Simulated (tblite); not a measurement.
C5H12F3NSi.
Numbering: `[CH3:1][CH2:2][NH:3][SiH2:4][C@@H:5]([CH3:6])[C:7]([F:8])([F:9])[F:10]` (hydrogens: H11, H12, H13 on C1; H14, H15 on C2; H16 on N3; H17, H18 on Si4; H19 on C5; H20, H21, H22 on C6)

Computed with GFN2-xTB (tblite), gas phase: L-BFGS steps from a force-field or distance-geometry start until the largest atomic force falls under 0.01 eV/Å.

At the end of the run (lengths in Å): Si4–C5 1.914, N3–Si4 1.705, C7–F10 1.349, C6–H21 1.086, N3–H16 1.010, C7–F8 1.347, C1–H13 1.087, C2–N3–Si4 124.0°, N3–Si4–C5 106.9°, F8–C7–F9 105.6°, C1–C2–N3 110.9°, C1–C2–N3–Si4 -143°, C2–N3–Si4–C5 171°, N3–Si4–C5–C6 -56°, H16–N3–Si4–C5 -33°, H16–N3–C2–C1 60°.

Problem. These geometries were met on the way; a selection of coordinates is given. Order them by energy above the end point, lowest first.
A. Si4–C5 1.832, N3–Si4 1.765, C7–F10 1.397, C6–H21 1.131, N3–H16 1.051, C7–F8 1.378, C1–H13 1.117, C2–N3–Si4 106.2°, N3–Si4–C5 116.9°, F8–C7–F9 111.6°, C1–C2–N3 114.6°, C1–C2–N3–Si4 180°, C2–N3–Si4–C5 -143°, N3–Si4–C5–C6 -76°, H16–N3–Si4–C5 102°, H16–N3–C2–C1 -63°
B. Si4–C5 1.899, N3–Si4 1.725, C7–F10 1.349, C6–H21 1.082, N3–H16 1.010, C7–F8 1.349, C1–H13 1.085, C2–N3–Si4 105.5°, N3–Si4–C5 116.6°, F8–C7–F9 108.7°, C1–C2–N3 114.9°, C1–C2–N3–Si4 -178°, C2–N3–Si4–C5 -141°, N3–Si4–C5–C6 -76°, H16–N3–Si4–C5 101°, H16–N3–C2–C1 -57°
C. Si4–C5 1.915, N3–Si4 1.702, C7–F10 1.350, C6–H21 1.086, N3–H16 1.011, C7–F8 1.346, C1–H13 1.088, C2–N3–Si4 124.7°, N3–Si4–C5 107.6°, F8–C7–F9 105.7°, C1–C2–N3 111.7°, C1–C2–N3–Si4 -171°, C2–N3–Si4–C5 -155°, N3–Si4–C5–C6 -79°, H16–N3–Si4–C5 38°, H16–N3–C2–C1 -3°
D. Si4–C5 1.933, N3–Si4 1.722, C7–F10 1.348, C6–H21 1.089, N3–H16 1.011, C7–F8 1.349, C1–H13 1.088, C2–N3–Si4 113.3°, N3–Si4–C5 118.6°, F8–C7–F9 106.1°, C1–C2–N3 115.7°, C1–C2–N3–Si4 -178°, C2–N3–Si4–C5 -137°, N3–Si4–C5–C6 -79°, H16–N3–Si4–C5 87°, H16–N3–C2–C1 -38°
E. Si4–C5 1.922, N3–Si4 1.709, C7–F10 1.355, C6–H21 1.088, N3–H16 1.007, C7–F8 1.347, C1–H13 1.090, C2–N3–Si4 122.6°, N3–Si4–C5 116.0°, F8–C7–F9 105.9°, C1–C2–N3 112.2°, C1–C2–N3–Si4 -176°, C2–N3–Si4–C5 -143°, N3–Si4–C5–C6 -79°, H16–N3–Si4–C5 65°, H16–N3–C2–C1 -21°

Solution. C (0.148 eV), E (0.241 eV), D (0.396 eV), B (0.647 eV), A (1.086 eV).

```tsv
step	E above end (eV)	rms distance from the end, all atoms (Å)	largest force (eV/Å)	rms shift of all bonds from the end (Å)
50	0.148	0.662	0.152	0.003
25	0.241	0.782	0.261	0.006
10	0.396	0.869	0.435	0.009
2	0.647	0.892	0.546	0.009
0	1.086	0.897	2.024	0.035
```

Rows stand in the order of the answer.

Run time: the GFN2-xTB geometry optimisation behind this (22 atoms in its input) needed 3.1 s of wall time on one thread of Arm Neoverse N1, with a peak memory of 0.18 GiB. The host was shared, so the time is rough.
